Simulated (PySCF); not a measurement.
A side-by-side comparison of computed properties.

First species: C₅H₁₃AsGe.
Numbering: `[CH2:1]=[CH:2][GeH2:3][AsH:4][CH:5]([CH3:6])[CH3:7]` (hydrogens: H8, H9 on C1; H10 on C2; H11, H12 on Ge3; H13 on As4; H14 on C5; H15, H16, H17 on C6; H18, H19, H20 on C7)

Second species: Sn(OtBu)Me3, C7H18OSn.
SMILES: `[Sn]([CH3])([O]C(C)(C)C)([CH3])[CH3]`

Levels: B3LYP/def2-SVPD for HOMO energy, LUMO energy, HOMO–LUMO gap and static isotropic polarisability; TDDFT B3LYP/def2-SVPD for lowest singlet excitation; TDA B3LYP/def2-SVPD for lowest triplet excitation (Tamm–Dancoff). Geometries: PBE0-D3(BJ)/def2-SVP. All species are isolated and taken at one optimised geometry (atoms past krypton carry core potentials, spin–orbit coupling is left out); the electronic structure was computed with PySCF and density fitting.

The conformers computed, where there is a choice (atom-mapped SMILES and torsion angles):
- `[CH2:1]=[CH:2][GeH2:3][AsH:4][CH:5]([CH3:6])[CH3:7]`: C1–C2–Ge3–As4 4°, C2–Ge3–As4–C5 95°, Ge3–As4–C5–C6 -75°

| property | column X | column Y |
| --- | --- | --- |
| HOMO energy | -6.74 eV | -6.67 eV |
| LUMO energy | -0.26 eV | -0.58 eV |
| HOMO–LUMO gap | 6.48 eV | 6.09 eV |
| lowest singlet excitation | 5.75 eV | 5.30 eV |
| lowest triplet excitation (Tamm–Dancoff) | 5.49 eV | 4.32 eV |
| static isotropic polarisability | 132.0 au | 129.1 au |

Which column belongs to which species?

Column X is the second species and column Y the first. The first has 20 atoms and 108 electrons, the second 27 and 118.

How does each property change from the first species to the second?

HOMO energy -0.07 eV; LUMO energy +0.32 eV; HOMO–LUMO gap +0.39 eV; lowest singlet excitation +0.45 eV; lowest triplet excitation (Tamm–Dancoff) +1.17 eV; static isotropic polarisability +2.9 au.

On the first: The principal polarisabilities are 111.5, 126.7 and 149.2 au; their mean is the isotropic value. The vertical singlet–triplet gap S1 − T1 is 0.98 eV (TDDFT singlet less Tamm–Dancoff triplet; S1: HOMO→LUMO, weight 0.99; T1: HOMO−1→LUMO, weight 0.72). Relativistic effects, spin–orbit coupling among them, are left out although an element past zinc is present.

On the second: The principal polarisabilities are 126.3, 129.4 and 140.3 au; their mean is the isotropic value. The polarisability is 19.56 Å³ as a volume (1 au = 0.148185 Å³). Atoms past krypton carry effective core potentials; spin–orbit coupling is left out.

Of two timed runs behind this (TDDFT B3LYP/def2-SVPD; inputs of 20 to 27 atoms), the shorter needed 61 s of wall time and the longer 17 min, on 1 to 2 threads of AMD EPYC 9B45 or Arm Neoverse N1. The hosts were shared with other jobs.
